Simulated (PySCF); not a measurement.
C3H6B2BrF.
SMILES with atom numbers: `[CH2:1]=[CH:2][BH:3][CH2:4][B:5]([F:6])[Br:7]` (hydrogens: H8, H9 on C1; H10 on C2; H11 on B3; H12, H13 on C4)

Torsions of this conformer, `[CH2:1]=[CH:2][BH:3][CH2:4][B:5]([F:6])[Br:7]`: C1–C2–B3–C4 -177°, C2–B3–C4–B5 -84°, B3–C4–B5–F6 -93°.

The closed-shell ground state was solved at several levels (PySCF, density fitting, gas phase). Geometry: GFN2-xTB, one conformer, isolated molecule. Relativistic effects, spin–orbit coupling among them, are left out although an element past zinc is present.

| level | basis functions | HOMO (eV) | LUMO (eV) | gap (eV) | dipole (D) |
| --- | --- | --- | --- | --- | --- |
| CAM-B3LYP/def2-SVPD | 212 | -9.72 | -1.09 | 8.63 | 2.03 |
| PBE0/pcSseg-1 | 173 | -8.40 | -2.19 | 6.21 | 2.00 |

Task: What might B3LYP/pcJ-1 (pcSseg-1 on Br) (263 basis functions) give for the same quantities?

Result: HOMO -8.12 eV, LUMO -2.34 eV, gap 5.78 eV, dipole 1.98 D.

Task: Over all these levels, which gives the widest orbital gap and which the narrowest?

Result: CAM-B3LYP/def2-SVPD (range-separated hybrid) has the widest, 8.63 eV, and B3LYP/pcJ-1 (pcSseg-1 on Br) (global hybrid, 20 % exact exchange) the narrowest, 5.78 eV. Functional and basis both differ between the two, so the spread mixes both effects.

Task: How far do the dipole and the HOMO energy spread over the levels?

Result: The dipole runs from 1.98 to 2.03 D (mean 2.00 D) and the HOMO from -9.72 to -8.12 eV.

Cost: 3 timed runs behind this (inputs of 13 atoms) took 44 s to 2.5 min of wall time each, on one thread of Arm Neoverse N1. For example: PBE0/pcSseg-1 NMR shielding, 44 s; TDDFT CAM-B3LYP/def2-SVPD, 87 s. This isn't a like-for-like benchmark. The hosts were shared, so the times are rough.
